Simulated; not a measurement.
The americium anion Am0.5-, 95.5 electrons, occupied as [Rn] 5f5.5 7s2 7p2 (fractional occupations, a model configuration).

Method: scalar-relativistic Kohn-Sham, PBE, spin-unpolarised, spherical densities, finite nucleus; Fermi nuclear charge, rms radius 5.9048 fm; computed with a radial shooting solver on a logarithmic mesh with Libxc functionals.

Energy parts (Ry):
part                        energy
total                  -60731.6358
kinetic                 72312.8713
electron-nucleus      -154499.3819
Hartree                 22454.2022
exchange-correlation     -999.3274

Orbitals (lengths in bohr, moments of r in powers of bohr; r(max) is where P^2 peaks; r(90%) holds 90 % of the orbital's charge):
| orbital | occ. | eigenvalue (Ry) | <r^2> | r(max) | <r^4> | r(90%) |
|---|---|---|---|---|---|---|
| 1s | 2 | -9217.345 | 0.0002390 | 0.007663 | 1.650e-07 | 0.0242 |
| 2s | 2 | -1745.536 | 0.003554 | 0.04596 | 0.00002223 | 0.0854 |
| 2p | 6 | -1434.583 | 0.003231 | 0.03962 | 0.00002089 | 0.0840 |
| 3s | 2 | -445.7744 | 0.02276 | 0.1303 | 0.0007820 | 0.207 |
| 3p | 6 | -360.0753 | 0.02471 | 0.1339 | 0.0009550 | 0.218 |
| 3d | 10 | -289.1080 | 0.02063 | 0.1096 | 0.0007405 | 0.206 |
| 4s | 2 | -116.1519 | 0.1043 | 0.2897 | 0.01553 | 0.435 |
| 4p | 6 | -88.17689 | 0.1227 | 0.3111 | 0.02189 | 0.474 |
| 4d | 10 | -61.20462 | 0.1333 | 0.3138 | 0.02723 | 0.503 |
| 4f | 14 | -33.08525 | 0.1300 | 0.2708 | 0.02973 | 0.515 |
| 5s | 2 | -26.57966 | 0.4379 | 0.5967 | 0.2679 | 0.882 |
| 5p | 6 | -17.77954 | 0.5587 | 0.6643 | 0.4441 | 1.00 |
| 5d | 10 | -8.81882 | 0.7651 | 0.7458 | 0.8799 | 1.19 |
| 5f | 5.5 | -0.71252 | 1.849 | 0.9418 | 7.166 | 1.96 |
| 6s | 2 | -4.22236 | 2.075 | 1.256 | 6.148 | 1.93 |
| 6p | 6 | -2.07876 | 3.165 | 1.499 | 14.90 | 2.41 |
| 7s | 2 | -0.33780 | 14.81 | 3.130 | 337.7 | 5.28 |
| 7p | 2 | -0.04406 | 34.64 | 4.428 | 2106 | 8.28 |

The highest occupied level is 7p at -0.599 eV. The density falls to 0.001 e/bohr^3 at r = 5.93 bohr. Summed over all electrons, <r^2> = 148.6 bohr^2, which gives a Langevin (diamagnetic) susceptibility term of -118 x 10^-6 cm^3/mol.

The run behind this took 0.2 s (wall time) on one thread (processor not recorded).
